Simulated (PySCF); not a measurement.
CrFO$_{2}$ (SMILES [O]=[Cr](=[O])[F]), doublet, geometry from GFN2-xTB (such geometries of metal compounds can be far from the true shape) (the multiplicity is a formal guess).

Here is a job for PySCF.
```python
from pyscf import gto, scf, dft

mol = gto.M(
    atom='''
Cr    0.020769   -0.019108    0.018557
O     1.470236   -0.305020   -0.409788
O    -0.423091   -0.658385    1.345392
F    -0.986180    0.907316   -0.881133
''',
    basis='sto-3g',
    charge=0,
    spin=1,
    verbose=4,
)

mf = dft.UKS(mol)
mf.xc = 'wb97x'
mf.grids.atom_grid = (99, 590)
mf.grids.prune = None
mf.kernel()
```

Task: What does this run give for the <S^2>, HOMO energy, nuclear repulsion energy, total energy?

Result: 
The <S^2> is 0.770, the HOMO energy is -6.75 eV and the nuclear repulsion energy is 242.3134 Eh. The total energy is -1280.3726 Eh.

These values belong to the state on which the SCF converged, which isn't shown to be the lowest.

Task: Roughly what does it cost on one core?

Result: about 24 core-seconds (a rough figure).
